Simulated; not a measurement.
Coupled-cluster diagnostics for Cu(AsMe3)(CN) (C4H9AsCuN).

Geometry of the singlet (r2SCAN-D4/def2-SVP):

Cartesian coordinates in Å:
```
Cu 1.184 1.420 -1.349
As 0.005 0.009 -0.008
C -1.390 0.806 1.093
C -0.974 -1.422 -0.892
C 1.023 -0.984 1.321
H -1.890 0.035 1.697
H -2.126 1.302 0.444
H -0.943 1.561 1.755
H -1.700 -0.987 -1.593
H -0.270 -2.047 -1.460
H -1.502 -2.042 -0.151
H 1.782 -1.597 0.813
H 1.536 -0.277 1.989
H 0.358 -1.632 1.910
C 2.149 2.566 -2.440
N 2.759 3.289 -3.130
```

Correlated methods freeze 23 core orbitals; core or outer-core shells of As are correlated, in sets that lack core-valence functions.

(1) Estimate the CCSD(T) correlation energy, the shares of MP2 and (T), T1 and the reference's ⟨S²⟩ for: charge 0, singlet, own geometry in def2-SVP; and the rough time on 2 threads of AMD EPYC 7R13 on a shared host and a share (18 GiB) of an NVIDIA H100 80GB HBM3.

Results:

(1) 
```json
{"state": "charge 0, singlet, own geometry", "basis": "def2-SVP", "correlation (eV)": "-36.760", "MP2 share (%)": "95.7", "(T) share (%)": "3.8", "T1": "0.017", "⟨S²⟩ (pure)": "0.00 (0.00)", "wall time": "2.9 s"}
```
Customary marks for T1 are 0.02 (closed shells), 0.045 (open shells) and about 0.05 (3d metals). T1 stays under 0.02 throughout.
